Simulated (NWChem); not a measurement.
|  | SMILES | formula | geometry optimised at |
|---|---|---|---|
| A | FC(F)Cl | CHClF2 | PBE0/def2-SVP |
| B | [Cl][Mg][SH] | MgHSCl | PBE0/def2-SVP |
| C | F[SiH](F)Cl | SiHClF2 | PBE0/def2-SVP |
| D | [SH][Be][Cl] | BeHSCl | PBE0/def2-SVP |

Task: Rank by vertical ionisation energy (ΔSCF), lowest first, as NWChem gives it at PBE0/def2-SVP. Flexible species stand in one conformer each, which need not be the lowest.

Result: B (9.80 eV), D (10.33 eV), A (12.39 eV), C (12.66 eV)
